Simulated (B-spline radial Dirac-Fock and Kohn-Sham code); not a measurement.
Two-hole binding energies of At⁵⁺

System: At⁵⁺ in the configuration [Xe] 4f14 5d10 6s2.

Level of theory: Dirac-Fock (average of configuration) total-energy differences with a finite nucleus, the Breit interaction including its frequency dependence, and self-energy and vacuum-polarisation corrections; a radial finite-basis atomic code. U is the two-hole binding energy less the two single-hole energies, the effective repulsion of the holes after relaxation. Each two-hole energy is an average over J within one jj subconfiguration.

| holes | E(a) (eV) | E(b) (eV) | E(ab) (eV) | U (eV) |
| --- | --- | --- | --- | --- |
| 1s⁻¹ 2p3/2⁻¹ | 95786.0 | 14273.2 | 110465.9 | 406.7 |
| 1s⁻¹ 3p1/2⁻¹ | 95786.0 | 4067.0 | 100016.3 | 163.3 |
| 2s⁻¹ 2p3/2⁻¹ | 17554.0 | 14273.2 | 32071.6 | 244.5 |
| 2p1/2⁻¹ 2p3/2⁻¹ | 16843.2 | 14273.2 | 31417.1 | 300.7 |
| 2s⁻¹ 3p3/2⁻¹ | 17554.0 | 3481.9 | 21145.7 | 109.9 |
| 2s⁻¹ 3d3/2⁻¹ | 17554.0 | 2969.2 | 20647.8 | 124.6 |
| 2p1/2⁻¹ 3d3/2⁻¹ | 16843.2 | 2969.2 | 19936.0 | 123.6 |
| 2p3/2⁻¹ 3p1/2⁻¹ | 14273.2 | 4067.0 | 18464.6 | 124.5 |
| 2p3/2⁻¹ 3d3/2⁻¹ | 14273.2 | 2969.2 | ? | ? |
| 3p3/2⁻² | 3481.9 | 3481.9 | 7042.7 | 78.9 |
| 3d3/2⁻² | 2969.2 | 2969.2 | 6032.8 | 94.3 |
| 3d5/2⁻² | 2848.2 | 2848.2 | 5787.8 | 91.5 |
| 4d3/2⁻² | 596.9 | 596.9 | 1231.4 | 37.6 |
| 5p1/2⁻¹ 5p3/2⁻¹ | 211.5 | 181.7 | 414.8 | 21.6 |

Question: Give the missing two-hole energy and U.

Answer: E(ab) = 17369.0 eV and U = 126.6 eV.

Values without a named source are computed, but for edge energies of neutral atoms, which are taken from tables.
